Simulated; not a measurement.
**Gd(MeCOO)3 in a box, plane waves**

DFT PBE, spin-orbit coupling, plane waves, PAW, molecule in a box. The geometry was relaxed with Gaussian bases (PBE; Gd lcecp-1-SVP with ECP53, O def2-SVP, C def2-SVP, H def2-SVP).

```yaml
crystal:
  lattice:
    - [16.72, 0.0, 0.0]
    - [0.0, 17.84, 0.0]
    - [0.0, 0.0, 11.19]
  atoms:
    - { symbol: Gd, position: [0.45329007, 0.49973767, 0.50100804], spin: 7.0, spin_axis: [0.0, 0.0, 1.0] }
    - { symbol: O, position: [0.57757476, 0.48905605, 0.59813137] }
    - { symbol: O, position: [0.57782416, 0.50899552, 0.40214477] }
    - { symbol: C, position: [0.61621711, 0.49908016, 0.5001269] }
    - { symbol: C, position: [0.70630742, 0.50015247, 0.50164433] }
    - { symbol: H, position: [0.73083313, 0.50029821, 0.41005004] }
    - { symbol: H, position: [0.72652871, 0.55117713, 0.54955675] }
    - { symbol: H, position: [0.72893541, 0.45148262, 0.55288293] }
    - { symbol: O, position: [0.40101734, 0.6059546, 0.59813137] }
    - { symbol: O, position: [0.3824683, 0.59618722, 0.40214477] }
    - { symbol: C, position: [0.37243421, 0.63230717, 0.5001269] }
    - { symbol: C, position: [0.32639773, 0.7048935, 0.50164522] }
    - { symbol: H, position: [0.3140006, 0.72472702, 0.41005004] }
    - { symbol: H, position: [0.26913876, 0.69579372, 0.54955675] }
    - { symbol: H, position: [0.36005682, 0.74759473, 0.55288293] }
    - { symbol: O, position: [0.38127751, 0.40420179, 0.59813137] }
    - { symbol: O, position: [0.39957775, 0.39402971, 0.40214477] }
    - { symbol: C, position: [0.3712189, 0.36782567, 0.5001269] }
    - { symbol: C, position: [0.32716447, 0.29416704, 0.50164522] }
    - { symbol: H, position: [0.31503589, 0.27418778, 0.41005004] }
    - { symbol: H, position: [0.36420275, 0.25224215, 0.54955675] }
    - { symbol: H, position: [0.27087739, 0.30013565, 0.55288293] }
basis:
  ecutwfc: 420
  ecutrho_ratio: 4
kpoints:
  mp_grid: { grid: [1, 1, 1] }
hamiltonian:
  xc: pbe
scf:
  occupations: { method: gaussian, width: 0.01 }
output:
  forces: true
  eigenvalues: true
  populations: true
  hubbard: { sites: [{ species: Gd, l: f }] }
  write_density: true
  write_potential: true
  elf: true
  volumetric_format: npy
magnetization:
  noncollinear: true
  spin_orbit: true
```

Command:
```sh
dft run input.yaml --threads 4 --pin off --max-ram 8192MiB --backend cpu --events-out ev --progress --plain --runs-dir out
```
It took 2.8 min on 4 threads of Arm Neoverse V2, on a shared host, peak memory 7.4 GiB.

Task: How does the SCF go?

Result: 
```
SCF iter   1: F=—  HF=-14411.783520 eV  |F-HF|=—  |Δ(HF+E_count)|=         —  Δρ=5.21e-2
preconditioner: auto → Resta (q_TF=auto, 1.486 Å⁻¹)  ε∞=1.2  [insulator: Δε(μ)=2.594 eV  Ē_g=11.525 eV  σ=0.010 eV  W_gap=1.00  n_
spin=Noncollinear: Resta preconditioning applied to the charge; magnetization (m_x, m_y, m_z) channels mix plain (no charge-respon
SCF iter   2: F=—  HF=-14395.800113 eV  |F-HF|=—  |Δ(HF+E_count)|=    1.60e1  Δρ=1.54e-2
SCF iter   3: F=—  HF=-14397.199248 eV  |F-HF|=—  |Δ(HF+E_count)|=    1.40e0  Δρ=8.68e-3
...
SCF iter  10: F=—  HF=-14400.212012 eV  |F-HF|=—  |Δ(HF+E_count)|=   3.41e-5  Δρ=8.49e-5
SCF iter  11: F=—  HF=-14400.211967 eV  |F-HF|=—  |Δ(HF+E_count)|=   4.47e-5  Δρ=1.93e-5
SCF iter  12: F=—  HF=-14400.211724 eV  |F-HF|=—  |Δ(HF+E_count)|=   2.43e-4  Δρ=4.61e-6
SCF iter  13: F=—  HF=-14400.211724 eV  |F-HF|=—  |Δ(HF+E_count)|=   1.23e-7  Δρ=1.81e-6
SCF iter  14: F=-14400.211724 eV  HF=-14400.211724 eV  |F-HF|=1.43e-9  |Δ(HF+E_count)|=   1.36e-9  Δρ=5.15e-7
```

Task: Which levels lie next to the highest filled one (eV, counted from it)?

Result: Filled: -0.75, -0.74, -0.74, -0.67, -0.50, -0.47, -0.36, -0.35, -0.14, 0.00. Empty: 2.74, 2.96, 2.96, 3.10, 3.15, 3.33, 3.35, 4.92.

Task: How is the f shell of Gd1 filled?

Result: Natural occupations, full = 1; spinor: 0.00, 0.00, 0.01, 0.01, 0.03, 0.04, 0.04, 1.00, 1.00, 1.00, 1.00, 1.00, 1.00, 1.00; in all 7.13 e. Spin moment (0.00, 0.00, 6.82) μB, orbital moment (0.00, 0.00, 0.04) μB.

Task: What forces are left at this geometry, relaxed with Gaussian bases (eV/Å)?

Result: 
```
Gd   0.01  0.00  0.00
O    0.00  0.01 -0.11
O    0.00 -0.02  0.10
C   -0.13  0.02  0.01
C    0.21  0.00  0.03
H   -0.13  0.00  0.31
H   -0.10 -0.26 -0.16
H   -0.11  0.25 -0.18
O   -0.02  0.00 -0.11
O    0.02  0.01  0.10
C    0.05 -0.12  0.01
C   -0.11  0.19  0.03
H    0.07 -0.11  0.31
H    0.27  0.04 -0.16
H   -0.16 -0.22 -0.18
O    0.01 -0.01 -0.11
O   -0.02  0.01  0.10
C    0.08  0.10  0.01
C   -0.11 -0.19  0.03
H    0.06  0.11  0.31
H   -0.17  0.21 -0.16
H    0.27 -0.03 -0.18
```

The open shells may stand above their lowest state.

No frequency check is given that shows the relaxed geometry to be a minimum, and it was reached by following one of several unstable modes of a saddle point. An lcecp potential fixes the number of 4f electrons, so in runs with it no electron can move into or out of that shell.
